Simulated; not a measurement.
Consider the substitution at a C–N bond: `C=C([SiH3])NBF` + `[NH2][AlH2]` → `C=C([SiH3])[NH][AlH2]` + `NBF`.

Program: an electronic-structure code. Geometries: PBE0-D4/def2-TZVP. ΔE: electronic, gas phase. CCSD(T)/CBS adds triple-zeta CCSD(T) − MP2 to the extrapolated MP2 energy (def2 sets, frozen cores). This one scheme is used for every species. DFT in def2-TZVPP. B3LYP here is the variant with VWN-RPA as its local correlation; programs differ in this. Each species was taken in one conformer, which may not be the lowest.

`C=C([SiH3])NBF`:

Z-matrix (Å, degrees):
```
Si
C 1 1.880
H 1 1.484 2 106.4
H 1 1.486 2 111.2 3 119.4
H 1 1.486 2 111.2 3 -119.5
N 2 1.396 1 119.9 3 -180.0
C 2 1.336 1 118.7 3 0.0
B 6 1.399 2 127.2 1 -0.1
H 6 1.013 2 114.7 1 180.0
H 7 1.088 2 121.9 1 180.0
H 7 1.081 2 121.0 1 0.0
F 8 1.333 6 118.5 2 -180.0
H 8 1.195 6 122.0 2 0.0
```

`[NH2][AlH2]`:

Z-matrix (Å, degrees):
```
N
Al 1 1.766
H 1 1.007 2 124.9
H 1 1.007 2 124.9 3 180.0
H 2 1.583 1 117.9 3 -180.0
H 2 1.583 1 117.9 3 0.0
```

`C=C([SiH3])[NH][AlH2]`:

Z-matrix (Å, degrees):
```
Si
C 1 1.879
H 1 1.488 2 111.0
H 1 1.484 2 107.7 3 -120.0
H 1 1.488 2 111.0 3 120.0
N 2 1.392 1 119.7 3 -60.0
C 2 1.341 1 117.4 3 120.0
Al 6 1.787 2 132.1 1 -0.0
H 6 1.015 2 111.3 1 180.0
H 7 1.081 2 121.3 1 0.0
H 7 1.088 2 121.7 1 -180.0
H 8 1.580 6 115.3 2 -180.0
H 8 1.578 6 118.3 2 0.0
```

`NBF`:

```xyz
6

N     0.215    0.223   -0.659
B    -0.232   -0.224    0.578
F     0.465    0.087    1.676
H    -0.271    0.018   -1.513
H     1.048    0.776   -0.772
H    -1.226   -0.881    0.689
```

```
             level  ΔE (kJ/mol)  difference from CCSD(T)/CBS
            PBE-D4         -3.3                         -4.5
           PBE0-D4         -2.2                         -3.4
          B3LYP-D4         -2.4                         -3.6
           ωB97X-V          0.6                         -0.6
            B2PLYP          0.0                         -1.2
               PBE         -1.8                         -3.0
     HF/def2-TZVPP          3.0                          1.8
    MP2/def2-TZVPP         -0.4                         -1.6
SCS-MP2/def2-TZVPP          0.5                         -0.7
   CCSD/def2-TZVPP          1.3                          0.1
     HF/def2-QZVPP          3.4                          2.2
    MP2/def2-QZVPP          0.1                         -1.1
SCS-MP2/def2-QZVPP          1.2                          0.0
      HF/CBS(def2)          3.4                          2.2
     MP2/CBS(def2)          0.3                         -0.9
    CCSD/CBS(def2)          2.1                          0.9
       CCSD(T)/CBS          1.2                            0
```

Largest T1 diagnostic among the species: 0.013.

CCSD(T)/CBS has its own doubt, a few kJ/mol and more with outer-core shells, so smaller differences from it don't rank the levels.

Wall times of runs on species here (6 to 13 atoms): PBE-D4/def2-TZVPP single point (4 runs), 0.45 to 3.5 s each on 2 to 4 threads; B3LYP-D4/def2-TZVPP single point (4 runs), 0.6 to 6.5 s each on 2 to 4 threads; wB97X-V/def2-TZVPP single point (4 runs), 1.1 to 9.5 s each on 2 to 4 threads; PBE0-D4/def2-TZVP vibrational analysis (2 runs), 11 to 46 s each on 2 threads; MP2/def2-QZVPP single point (2 runs), 31 to 36 s each on 4 threads; CCSD(T)/def2-QZVPP single point (2 runs), 77 s to 2.8 min each on 2 threads. They ran on AMD EPYC 7R43 or Arm Neoverse V2 (where recorded). Some hosts were shared, and the program was a development build.
